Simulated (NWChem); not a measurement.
System: CHClFNOSi; SMILES F[Si@@]1(Cl)N=CO1

```xyz
7

F      1.8563    -0.1414     0.0039
Si     0.2763     0.0315     0.0574
Cl    -0.5744    -1.8119     0.0028
N     -0.3899     1.2569     1.1402
C     -0.7070     1.8293     0.0325
O     -0.3259     1.1362    -1.1172
H     -1.2320     2.7715    -0.1249
```
Atoms are numbered in this order, from 1.

Results from NWChem. Structure relaxed at the B3LYP/6-31G* (spherical d) level.

For level TPSS/def2-TZVPP:

```
Property                     Result
---------------------------  ------
highest occupied level (eV)   -7.19
dipole (D)                     1.07
```

Q: How do the values read with level TPSS/def2-SVP instead?

A: The highest occupied level (eV) is -6.98 and the dipole (D) is 0.95.
